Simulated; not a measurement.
Isolated molecules relaxed with PBE0-D4/def2-TZVP; ΔE leaves out vibrations. CCSD(T)/CBS adds triple-zeta CCSD(T) − MP2 to the extrapolated MP2 energy (def2 sets, frozen cores). Functionals use def2-TZVPP. B3LYP here is the variant with VWN-RPA as its local correlation; programs differ in this. HSE06 is defined as in plane-wave codes.

Consider the redistribution: `BC(F)[SiH3]` + `C[SiH]([AlH2])Cl` → `[AlH2][SiH]([SiH3])Cl` + `BC(C)F`.

`BC(F)[SiH3]`:

Z-matrix (Å, degrees):
```
C
F 1 1.391
Si 1 1.941 2 108.7
B 1 1.519 2 117.4 3 112.3
H 1 1.096 2 109.0 3 -112.3
H 3 1.486 1 111.3 2 86.0
H 3 1.482 1 106.4 2 -33.3
H 3 1.483 1 108.8 2 -153.2
H 4 1.198 1 117.2 2 175.3
H 4 1.193 1 121.6 2 -11.3
```

`C[SiH]([AlH2])Cl`:

Z-matrix (Å, degrees):
```
C
Si 1 1.873
H 1 1.092 2 111.3
H 1 1.094 2 110.0 3 120.2
H 1 1.092 2 110.3 3 -120.3
Al 2 2.466 1 114.8 3 -58.9
Cl 2 2.082 1 107.8 3 62.7
H 2 1.493 1 108.2 3 176.4
H 6 1.591 2 119.3 1 -60.7
H 6 1.587 2 121.3 1 119.0
```

`[AlH2][SiH]([SiH3])Cl`:

Z-matrix (Å, degrees):
```
Si
Si 1 2.343
Cl 1 2.084 2 107.3
Al 1 2.456 2 113.4 3 122.4
H 1 1.493 2 107.3 3 -114.2
H 2 1.489 1 109.1 3 175.5
H 2 1.486 1 111.1 3 54.9
H 2 1.488 1 109.7 3 -65.7
H 4 1.585 1 120.7 2 -111.9
H 4 1.588 1 118.5 2 66.6
```

`BC(C)F`:

Z-matrix (Å, degrees):
```
C
C 1 1.521
F 1 1.398 2 108.5
B 1 1.555 2 113.8 3 126.9
H 1 1.104 2 108.0 3 -114.8
H 2 1.092 1 110.4 3 173.7
H 2 1.091 1 109.9 3 53.7
H 2 1.092 1 111.1 3 -66.0
H 4 1.193 1 121.7 2 -122.9
H 4 1.196 1 117.8 2 57.8
```

| level | ΔE (kcal/mol) | difference from CCSD(T)/CBS |
| --- | --- | --- |
| LDA (SPW92) | 6.2 | 0.9 |
| BLYP-D4 | 6.0 | 0.7 |
| B3LYP-D4 | 5.5 | 0.2 |
| r2SCAN0-D4 | 5.5 | 0.2 |
| HSE06-D4 | 4.5 | -0.8 |
| BHLYP-D4 | 4.8 | -0.5 |
| CAM-B3LYP-D4 | 5.8 | 0.5 |
| ωB97X-V | 5.0 | -0.3 |
| ωB97M-V | 7.2 | 1.9 |
| PBE | 4.9 | -0.4 |
| r2SCAN | 6.1 | 0.8 |
| PBE0 | 4.4 | -0.9 |
| LC-ωPBE | 5.2 | -0.1 |
| HF/def2-SVP | 1.2 | -4.1 |
| MP2/def2-TZVPP | 6.8 | 1.5 |
| HF/CBS(def2) | 3.2 | -2.1 |
| CCSD(T)/CBS | 5.3 | 0 |

Largest T1 diagnostic among the species: 0.013.

From BLYP to BHLYP (50 % exact exchange), in def2-TZVPP and without D4, ΔE moves by −0.8 kcal/mol. Leaving LDA and LC-ωPBE aside and taking each functional with its dispersion term where it has one, the values spread over 2.8 kcal/mol, from PBE0-D4 to ωB97M-V. LDA lies +1.3 kcal/mol from PBE without D4.

CCSD(T)/CBS has its own doubt, a few kJ/mol and more with outer-core shells, so smaller differences from it don't rank the levels.

Wall times of runs on species here (10 atoms): BLYP-D4/def2-TZVPP single point (4 runs), 2 to 3.9 s each; PBE0-D4/def2-TZVPP single point (4 runs), 2.1 to 6.5 s each; CAM-B3LYP-D4/def2-TZVPP single point (4 runs), 2.4 to 7 s each; wB97X-V/def2-TZVPP single point (4 runs), 7 to 17 s each; wB97M-V/def2-TZVPP single point (4 runs), 9 to 24 s each; CCSD(T)/def2-TZVPP single point (4 runs), 63 s to 8.1 min each. They ran on 2 threads of Arm Neoverse V1 or Arm Neoverse V2. The hosts were shared, so the times are rough. The program was a development build.
